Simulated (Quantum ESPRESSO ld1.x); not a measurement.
Results of a calculation; reference values are marked as such.
Species: the radon ion Rn2+. Configuration: [Hg] 6p4. Code: ld1.x of Quantum ESPRESSO 7.5. Model: scalar-relativistic Kohn-Sham, LDA (Slater exchange, VWN5 correlation), spin-polarised, spherical densities, point nucleus; open shells are filled with parallel spins first.

Normalised radial functions P(r) = r R(r), r in bohr:

r	6s up	6p up
0.001774	0.0680	0.0035
0.002443	0.0810	0.0059
0.003365	0.0935	0.0098
0.004597	0.1028	0.0159
0.006331	0.1052	0.0258
0.008718	0.0946	0.0408
0.01201	0.0642	0.0621
0.0164	0.0111	0.0883
0.02259	-0.0631	0.1159
0.03111	-0.1350	0.1309
0.04284	-0.1589	0.1109
0.05852	-0.0878	0.0372
0.08059	0.0791	-0.0846
0.111	0.2200	-0.1777
0.1528	0.1433	-0.1232
0.2088	-0.1481	0.0895
0.2876	-0.3174	0.2576
0.396	-0.0241	0.1061
0.5453	0.4208	-0.2635
0.745	0.3525	-0.3839
1.026	-0.2878	-0.0160
1.413	-0.8305	0.5320
1.946	-0.8088	0.7844
2.658	-0.4428	0.6251
3.661	-0.1314	0.2933
5.041	-0.0186	0.0747
6.942	-0.0010	0.0088
9.484	0.0000	0.0004
13.06	0.0000	0.0000

6s up: eigenvalue -41.373 eV, 5 radial nodes at r = 0.0173, 0.0702, 0.181, 0.402, 0.903 bohr, <r> = 1.80 bohr, 90 % of the charge inside 2.58 bohr. 6p up: eigenvalue -25.753 eV, 4 radial nodes at r = 0.0651, 0.186, 0.436, 1.04 bohr, <r> = 2.24 bohr, 90 % of the charge inside 3.23 bohr.

The calculation behind this took 1.8 s of wall time on one thread (processor not recorded).
